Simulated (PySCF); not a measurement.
# Static response to an electric field

Species: C5H8Si.
Structure used (PBE0-D3(BJ)/def2-SVP), in Å, numbered top down from 1:
```xyz
14
C5H8Si angstrom
C      2.1903   -0.0666    0.5336
Si     0.3934   -0.0875    1.0788
C     -0.6384    1.3567    0.4674
C     -1.6284    0.8392   -0.2907
C     -1.6565   -0.6336   -0.4466
C     -0.6875   -1.3329    0.1811
H      2.2585    0.0659   -0.5564
H      2.6875   -1.0117    0.8019
H      2.7390    0.7554    1.0188
H      0.3211   -0.2467    2.5670
H     -0.5363    2.4308    0.6364
H     -2.3936    1.4484   -0.7856
H     -2.4437   -1.0970   -1.0527
H     -0.6283   -2.4221    0.1258
```

Level: CAM-B3LYP/def2-SVPD (PySCF), static field, nuclei fixed, core orbitals frozen in the response. The polarisability tensor in these axes (au):

```
x   91.61 -1.74 14.52
y   -1.74 81.69  0.78
z   14.52  0.78 71.87
```

Give the principal values, the mean and the anisotropy Δα = √{½[(α1 − α2)² + (α2 − α3)² + (α1 − α3)²]}.

Principal values 64.05, 81.74 and 99.38 au; mean 81.72 au = 12.11 Å³ = 13.47 × 10⁻⁴⁰ C²·m²/J; Δα = 30.59 au (37 % of the mean).

What is the dipole moment, and where does it point?

(0.26, 0.05, -0.49) D, 0.56 D in size, pointing from the negative to the positive side. Measured along this direction, the outermost atoms are H10 at the negative end and H7 at the positive end.

What molar refraction does this α imply?

Lorentz–Lorenz: R = (4π/3)N_A α = 2.5225 cm³/(mol·Å³) × 12.11 Å³ = 30.5 cm³/mol, in the limit of long wavelengths.

In a dilute gas of rigid molecules at 350 K, how does the orientational term μ²/3kT compare with the electronic polarisability?

In Gaussian units μ²/3kT = 2.14 Å³ against 12.11 Å³, a ratio of 0.18; the Debye molar polarisation (4π/3)N_A(α + μ²/3kT) is 35.9 cm³/mol, leaving out the vibrational part.

Refractivity n − 1 of an ideal gas of it at 500 K and 1 atm, from the electronic α?

N = p/kT = 1.4678 × 10¹⁹ cm⁻³, so n − 1 = 2π × N × 12.11 × 10⁻²⁴ cm³ = 1117 × 10⁻⁶ at long wavelengths, for an ideal gas.

Find the Langevin capture rate constant for O2+ (31.990 u) meeting this molecule (96.040 u), k = 2.342 × 10⁻⁹ cm³/s × √(α in Å³ / reduced mass in u).

The reduced mass is 24.00 u, so k = 1.66 × 10⁻⁹ cm³/s. The formula leaves out the permanent dipole, which adds to the capture rate.

Isolated species at its PBE0-D3(BJ)/def2-SVP geometry, gas phase.

The TDDFT CAM-B3LYP/def2-SVPD run behind this (14 atoms in its input) needed 81 s on one thread of Arm Neoverse V1, with a peak memory of 1 GiB. The host was shared with other jobs.
